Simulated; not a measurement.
Input file for C₃H₁₂InN₃, SMILES `C[NH][In]([NH]C)[NH]C`:

```yaml
crystal:
  periodic: [false, false, false]
  atoms:
    - {symbol: C, position_ang: [0.588829, 2.982481, 0.418629]}
    - {symbol: N, position_ang: [0.580219, 1.866658, -0.501258]}
    - {symbol: In, position_ang: [-0.000566, -0.000587, -0.000639]}
    - {symbol: N, position_ang: [0.103357, -1.473924, -1.376382]}
    - {symbol: C, position_ang: [0.884829, -1.389997, -2.590308]}
    - {symbol: N, position_ang: [-1.082588, -0.284946, 1.679313]}
    - {symbol: C, position_ang: [-1.511422, -1.582004, 2.153596]}
    - {symbol: H, position_ang: [1.496434, 3.060562, 1.035476]}
    - {symbol: H, position_ang: [0.474759, 3.934803, -0.114119]}
    - {symbol: H, position_ang: [-0.260181, 2.909478, 1.104201]}
    - {symbol: H, position_ang: [1.301292, 1.946197, -1.201390]}
    - {symbol: H, position_ang: [0.031500, -2.420107, -1.035748]}
    - {symbol: H, position_ang: [0.863971, -0.368101, -2.979475]}
    - {symbol: H, position_ang: [1.942405, -1.670146, -2.474544]}
    - {symbol: H, position_ang: [0.463376, -2.028699, -3.376553]}
    - {symbol: H, position_ang: [-0.927198, 0.363563, 2.435433]}
    - {symbol: H, position_ang: [-1.756470, -2.228643, 1.306284]}
    - {symbol: H, position_ang: [-0.766942, -2.115881, 2.762730]}
    - {symbol: H, position_ang: [-2.425625, -1.500708, 2.754763]}
basis:
  gaussian: {orbitals: def2-SVP}
correlation: {method: ccsd_t}
```

```sh
$ dft run in.yaml --threads 2 --pin off --events-out ev --progress --plain --max-ram 22528MiB --backend cuda --devices 0, --max-vram 18GiB
```

Output of the program, abridged:

```
Functional definition: HF
1827 factors; integrals over basis functions are off by at most 1.5e-3 eV
mean field evaluation 1: about -12862.2118 eV, gradient 5.0e1 eV
mean field evaluation 2: about -12862.2377 eV, gradient 5.0e1 eV
mean field evaluation 4: about -12868.1276 eV, gradient 4.5e0 eV
mean field evaluation 8: about -12868.1941 eV, gradient 1.7e-4 eV
mean field -12868.19407097 eV, -472.8974097331 hartree, gradient 9.3e-7 eV, S^2 0.000000; 0 other end points of the search recorded, 0 dependent functions left out
10 core orbitals not correlated: weight in the atoms' cores, before any rotation towards them, 1.000 or more for the frozen orbitals, at most 0.000 for the correlated occupied ones
reference -12868.19407097 eV, -472.8974097331 hartree; 26, 26 occupied and 134, 134 virtual orbitals, 1827 factors
second order -28.25864166 eV of doubles, -0.00000000 eV of singles
cycle   1  -29.33823261 eV  change    -1.1e0 eV  update   1.3e-1
cycle   2  -30.10389129 eV  change   -7.7e-1 eV  update   3.8e-2
cycle   3  -30.31162924 eV  change   -2.1e-1 eV  update   2.4e-2
cycle   4  -30.30997293 eV  change    1.7e-3 eV  update   6.9e-3
cycle   5  -30.30591549 eV  change    4.1e-3 eV  update   3.4e-3
cycle   6  -30.30588866 eV  change    2.7e-5 eV  update   1.2e-3
cycle   7  -30.30525789 eV  change    6.3e-4 eV  update   4.2e-4
cycle   8  -30.30514773 eV  change    1.1e-4 eV  update   1.4e-4
cycle   9  -30.30518126 eV  change   -3.4e-5 eV  update   5.5e-5
perturbative correction -0.90319873 eV, -0.0331919410 hartree
Total energy: -12899.40245096 eV, -474.0442965437 hartree
```

It took 4.1 s on 2 threads of an AMD EPYC 7R13 on a shared host and a share of an NVIDIA H100 80 GB, with 0.82 GiB of host memory at the peak.

MP2 recovers 90.5 % of the CCSD(T) correlation energy and the triples give 2.9 %; T1 = 0.0129.
